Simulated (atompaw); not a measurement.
**Scattering properties, PAW (atompaw) potential for Zr**

```json
{
 "Element": "Zr",
 "Generator": "atompaw 4.2.0.5",
 "Type": "PAW",
 "Functional": "PBE",
 "Relativity": "scalar-relativistic",
 "Frozen core": "[Ar] 3d10",
 "Valence charge": "12",
 "Reference configuration": "4s2 4p6 4d2 5s2 5p0",
 "Partial waves": "4s (bound): rc 1.95 bohr; 5s (bound): rc 2.75 bohr; 4p (bound): rc 2.05 bohr; 5p (bound, empty): rc 2.75 bohr; 4d (bound): rc 2.75 bohr; 4d channel at 0.1 Ry: rc 2.75 bohr",
 "Local potential": "troulliermartins scheme with l = 3 at 0 Ry, radius 2.10 bohr",
 "Core correction": "smooth core density matched at 2.60 bohr",
 "Augmentation charge": "sinc compensation charge, radius 2.00 bohr; PAW radius 2.75 bohr; waves and projectors: custom polynom gramschmidtortho"
}
```

The phase is arctan(r·u′/u) with u = r·R(r), unwrapped; energies in Ry, scanned from -6 to 5 Ry. A pole is an energy at which the radial function vanishes at the test radius. The pseudo phase is shifted by a multiple of π to meet the all-electron one at the reference energy, and phase errors are pseudo minus all-electron; the curves can meet again beyond the range given. Levels narrower than the energy grid can be missing from the lists of poles.

Question: For each channel, where are the poles, and over which energies does the pseudopotential scatter like the atom?

Answer:

| channel | radius (bohr) | reference energy (Ry) | poles, all-electron | poles, pseudo | unbroken range about the reference energy with phases within 0.05 rad | phase error 1 Ry above the reference energy (rad) |
| --- | --- | --- | --- | --- | --- | --- |
| s | 2.77 | -0.33 | -3.96, 2.47 | -3.96, 2.00, 4.97 | below 2.0 | -0.017 |
| p | 2.77 | -0.11 | -2.27, 3.62 | -2.27, 2.57 | below 0.7 | -0.079 |
| d | 2.77 | -0.26 | 0.30 | 0.30 | the whole range | -0.000 |

Phases in the d channel:

```tsv
E (Ry)	all-electron	pseudo
-6.00	1.421	1.421
-5.52	1.414	1.414
-5.04	1.407	1.407
-4.56	1.398	1.398
-4.08	1.387	1.387
-3.60	1.374	1.374
-3.12	1.358	1.358
-2.64	1.336	1.336
-2.16	1.306	1.306
-1.68	1.258	1.258
-1.20	1.164	1.164
-0.72	0.864	0.864
-0.24	-0.920	-0.920
0.24	-1.542	-1.542
0.72	-1.701	-1.701
1.20	-1.816	-1.816
1.68	-1.968	-1.968
2.16	-2.296	-2.300
2.64	-3.261	-3.278
3.12	-4.137	-4.148
3.60	-4.422	-4.428
4.08	-4.545	-4.550
4.56	-4.615	-4.620
```

The atompaw run behind this took 6.5 s on one thread (processor not recorded).
